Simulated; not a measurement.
Results of a calculation; reference values are marked as such.
Ionisation ladder of nobelium, from No LXXXIX to No CII. Each ion is in the ground configuration listed by NIST, and IE = E(next ion) - E(this ion), with E = 0 for the bare nucleus. Code: a radial shooting solver on a logarithmic mesh with Libxc functionals. Model: scalar-relativistic Kohn-Sham, BLYP, spin-polarised, spherical densities, finite nucleus; open shells are filled with parallel spins first (spin-orbit coupling, left out, can overturn this in heavy ions); Fermi nuclear charge, rms radius 5.9 fm (estimated from 0.836 A^(1/3) + 0.57 fm).

species    configuration  IE, Delta-SCF (eV)  -e(HOMO) (eV)     HOMO  <r> HOMO (bohr)  IE, NIST (eV)    kind  error (eV)
No LXXXIX   [Ne] 3s2 3p2             13637.6        13554.4    3p up            0.122          15000  theory     -1362.4
No XC       [Ne] 3s2 3p1             13818.8        13737.1    3p up            0.122          15200  theory     -1381.2
No XCI          [Ne] 3s2             15696.0        15617.4       3s            0.118          15600  theory       +96.0
No XCII         [Ne] 3s1             15905.5        15824.7    3s up            0.118          15800  theory      +105.5
No XCIII            [Ne]               33295          33070       2p           0.0461          31700  theory     +1594.9
No XCIV     [He] 2s2 2p5               33786          33562  2p down           0.0459          32200  theory     +1585.9
No XCV      [He] 2s2 2p4               34268          34049  2p down           0.0457          32700  theory     +1567.8
No XCVI     [He] 2s2 2p3               34915          34680    2p up           0.0454          33200  theory     +1714.8
No XCVII    [He] 2s2 2p2               35417          35183    2p up           0.0452          40500  theory     -5082.7
No XCVIII   [He] 2s2 2p1               35910          35681    2p up           0.0450          41200  theory     -5289.9
No XCIX         [He] 2s2               42226          42030       2s           0.0472          42100  theory      +125.8
No C            [He] 2s1               42763          42559    2s up           0.0471          42632  theory      +131.0
No CI               [He]              166935         166102       1s           0.0116         166050  theory      +885.1
No CII               1s1              169221         168380    1s up           0.0115         168804  theory      +417.0

Reference values: NIST Atomic Spectra Database (exp. = measured, semi-emp. = semi-empirical, theory = theoretical value adopted there). The ionisation energy per charge of the ion left behind rises most, in proportion, at No CI ([He]), from 427.63 to 1652.8 eV. Open shells are spherical and high-spin; term and fine-structure splittings are not resolved. Spin-orbit splitting is averaged out at the scalar-relativistic level.

Time and hardware: 14 timed runs behind this took 0.04 to 0.14 s of wall time each (median 0.11 s), on one thread (processor not recorded).
